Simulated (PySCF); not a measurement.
Rf⁷²⁺: ionisation energy

Rf⁷²⁺ [Ar] 3d10 4s2 4p2 [4p1/2^2, M_J = 0] → Rf⁷³⁺ [Ar] 3d10 4s2 4p1 [4p1/2^1, M_J = 1/2], as a difference of total energies. Calculation: PySCF 2.14, in an even-tempered Gaussian basis (15 s from 15 bohr⁻², ratio 2.8; 14 p from 20 bohr⁻², ratio 2.8; 8 d from 35 bohr⁻², ratio 2.8; 4 f from 79 bohr⁻², ratio 3); the two-component X2C-1e Hamiltonian. Correlated levels: [Ne] frozen; the 66 highest virtual spinors dropped. "Screened" scales the spin-orbit matrix elements by Boettger's factors to mimic the two-electron term; Breit and QED terms are absent.

```csv
method,ionisation energy (eV)
GHF (spin-free),5637.9
GMP2 (spin-free),5639.0
GHF (screened spin-orbit),6083.6
GMP2 (screened spin-orbit),6085.2
```

Breit and QED terms and the two-electron picture change are absent.

The spin-free rows relax to the high-spin LS determinant and lack the spin-orbit shift.

The labels give the starting determinants; with spin-orbit coupling the two ends relaxed to ⟨J²⟩ = 0.00, ⟨L²⟩ = 1.52, ⟨S²⟩ = 1.52 and ⟨J²⟩ = 0.75, ⟨L²⟩ = 2.25, ⟨S²⟩ = 1.00.

For comparison: 6100 ± 70 eV (theoretical estimate listed by NIST; NIST Atomic Spectra Database, ionization energies).
